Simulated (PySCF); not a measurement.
Isomers of C6H8F3P, mass 168.032 u with the commonest isotopes. The calculation used PBE0/pcSseg-1 in PySCF (dipole) on a GFN2-xTB geometry, gas phase. One conformer each, none proved a minimum here; rigid rotors.

**Question.** Order these by rotational constant C, smallest first.
A. `[CH2:1]=[CH:2][P:3]([CH:4]1[CH2:5][CH2:6]1)[C:7]([F:8])([F:9])[F:10]` with C1–C2–P3–C4 -37°, C2–P3–C4–C5 106°
B. `[CH2:1]=[CH:2][P:3]([CH2:4][CH3:5])[C:6]([F:7])=[C:8]([F:9])[F:10]` with C1–C2–P3–C4 122°, C2–P3–C4–C5 -75°, C2–P3–C6–F7 -133°
C. `[CH3:1][C:2]1=[CH:3][P:4]1[CH2:5][CH2:6][C:7]([F:8])([F:9])[F:10]` with C3–P4–C5–C6 68°, P4–C5–C6–C7 180°
D. `[CH3:1][C:2]#[C:3][P:4]([CH3:5])[CH2:6][C:7]([F:8])([F:9])[F:10]` with C3–P4–C6–C7 -179°
E. `[CH2:1]=[CH:2][CH:3]1[CH2:4][P:5]([C:6]([F:7])([F:8])[F:9])[CH2:10]1` with C1–C2–C3–C4 125°, C2–C3–C4–P5 129°, C3–C4–P5–C6 87°, C4–P5–C10–C3 8°, C2–C3–C10–P5 -129°
F. `[CH3:1][C:2]1=[CH:3][CH2:4][CH2:5][P:6]1[C:7]([F:8])([F:9])[F:10]` with C2–C3–C4–C5 -10°, C3–C4–C5–P6 14°, C4–C5–P6–C7 83°, C1–C2–P6–C5 -173°
G. `[F:1][C:2]([F:3])([F:4])[CH2:5][P:6]1[CH2:7][CH:8]=[CH:9][CH2:10]1` with C2–C5–P6–C7 180°, C5–P6–C7–C8 80°, P6–C7–C8–C9 14°, C8–C9–C10–P6 -13°, C5–P6–C10–C9 -78°

**Answer.** C (468.3 MHz), D (480.0 MHz), B (573.0 MHz), E (628.0 MHz), G (668.4 MHz), A (722.9 MHz), F (865.3 MHz).

**Question.** Order these by radius of gyration √(Σ m r²/M), largest first.
A. `[CH2:1]=[CH:2][P:3]([CH:4]1[CH2:5][CH2:6]1)[C:7]([F:8])([F:9])[F:10]` with C1–C2–P3–C4 -37°, C2–P3–C4–C5 106°
B. `[CH3:1][C:2]1=[CH:3][P:4]1[CH2:5][CH2:6][C:7]([F:8])([F:9])[F:10]` with C3–P4–C5–C6 68°, P4–C5–C6–C7 180°
C. `[CH3:1][C:2]1=[CH:3][CH2:4][CH2:5][P:6]1[C:7]([F:8])([F:9])[F:10]` with C2–C3–C4–C5 -10°, C3–C4–C5–P6 14°, C4–C5–P6–C7 83°, C1–C2–P6–C5 -173°
D. `[CH2:1]=[CH:2][CH:3]1[CH2:4][P:5]([C:6]([F:7])([F:8])[F:9])[CH2:10]1` with C1–C2–C3–C4 125°, C2–C3–C4–P5 129°, C3–C4–P5–C6 87°, C4–P5–C10–C3 8°, C2–C3–C10–P5 -129°
E. `[CH3:1][C:2]#[C:3][P:4]([CH3:5])[CH2:6][C:7]([F:8])([F:9])[F:10]` with C3–P4–C6–C7 -179°
F. `[F:1][C:2]([F:3])([F:4])[CH2:5][P:6]1[CH2:7][CH:8]=[CH:9][CH2:10]1` with C2–C5–P6–C7 180°, C5–P6–C7–C8 80°, P6–C7–C8–C9 14°, C8–C9–C10–P6 -13°, C5–P6–C10–C9 -78°

**Answer.** B (2.632 Å), E (2.585 Å), D (2.307 Å), F (2.248 Å), A (2.140 Å), C (2.020 Å).

**Question.** Order these by out-of-plane moment Σ m c² = (Ia + Ib − Ic)/2, largest first.
A. `[CH2:1]=[CH:2][CH:3]1[CH2:4][P:5]([C:6]([F:7])([F:8])[F:9])[CH2:10]1` with C1–C2–C3–C4 125°, C2–C3–C4–P5 129°, C3–C4–P5–C6 87°, C4–P5–C10–C3 8°, C2–C3–C10–P5 -129°
B. `[CH3:1][C:2]#[C:3][P:4]([CH3:5])[CH2:6][C:7]([F:8])([F:9])[F:10]` with C3–P4–C6–C7 -179°
C. `[CH:1]#[C:2][CH2:3][P:4]([CH2:5][CH3:6])[C:7]([F:8])([F:9])[F:10]` with C2–C3–P4–C5 -71°, C3–P4–C5–C6 -175°
D. `[CH3:1][C:2]1=[CH:3][P:4]1[CH2:5][CH2:6][C:7]([F:8])([F:9])[F:10]` with C3–P4–C5–C6 68°, P4–C5–C6–C7 180°
E. `[CH2:1]=[CH:2][P:3]([CH2:4][CH3:5])[C:6]([F:7])=[C:8]([F:9])[F:10]` with C1–C2–P3–C4 122°, C2–P3–C4–C5 -75°, C2–P3–C6–F7 -133°
F. `[CH3:1][C:2]1=[CH:3][CH2:4][CH2:5][P:6]1[C:7]([F:8])([F:9])[F:10]` with C2–C3–C4–C5 -10°, C3–C4–C5–P6 14°, C4–C5–P6–C7 83°, C1–C2–P6–C5 -173°
G. `[F:1][C:2]([F:3])([F:4])[CH2:5][P:6]1[CH2:7][CH:8]=[CH:9][CH2:10]1` with C2–C5–P6–C7 180°, C5–P6–C7–C8 80°, P6–C7–C8–C9 14°, C8–C9–C10–P6 -13°, C5–P6–C10–C9 -78°
H. `[CH2:1]=[CH:2][P:3]([CH:4]1[CH2:5][CH2:6]1)[C:7]([F:8])([F:9])[F:10]` with C1–C2–P3–C4 -37°, C2–P3–C4–C5 106°

**Answer.** F (101.36 u·Å²), G (92.84 u·Å²), A (89.18 u·Å²), D (85.23 u·Å²), H (70.63 u·Å²), B (70.12 u·Å²), C (64.87 u·Å²), E (28.91 u·Å²).

| SMILES | point group | Ia (u·Å²) | Ib (u·Å²) | Ic (u·Å²) | κ | μa (D) | μb (D) | μc (D) |
| --- | --- | --- | --- | --- | --- | --- | --- | --- |
| C=CP(C1CC1)C(F)(F)F | C1 | 344.73 | 495.69 | 699.15 | -0.20 | 2.53 | 0.70 | 0.52 |
| CC#CP(C)CC(F)(F)F | C1 | 223.91 | 969.17 | 1052.84 | -0.95 | 3.39 | 0.45 | 1.48 |
| CC1=CP1CCC(F)(F)F | C1 | 208.62 | 1041.05 | 1079.22 | -0.98 | 2.77 | 0.89 | 0.58 |
| FC(F)(F)CP1CC=CC1 | C1 | 216.97 | 724.80 | 756.08 | -0.97 | 2.86 | 0.04 | 1.40 |
| CC1=CCCP1C(F)(F)F | C1 | 317.67 | 469.08 | 584.03 | -0.42 | 2.66 | 0.68 | 0.21 |
| C=CC1CP(C(F)(F)F)C1 | Cs | 205.16 | 777.96 | 804.77 | -0.98 | 2.57 | 0.30 | 0.00 |
| C#CCP(CC)C(F)(F)F | C1 | 319.89 | 608.18 | 798.33 | -0.58 | 1.59 | 1.13 | 0.69 |
| C=CP(CC)C(F)=C(F)F | C1 | 307.41 | 632.42 | 882.00 | -0.58 | 2.01 | 0.69 | 0.89 |

Run times: 8 timed runs behind this (PBE0/pcSseg-1 NMR shielding; inputs of 18 atoms) took 29 s to 2.9 min of wall time each (median 56 s), on one thread of various Arm Neoverse and Intel Xeon processors (where recorded). Some hosts were shared, so the times are rough.
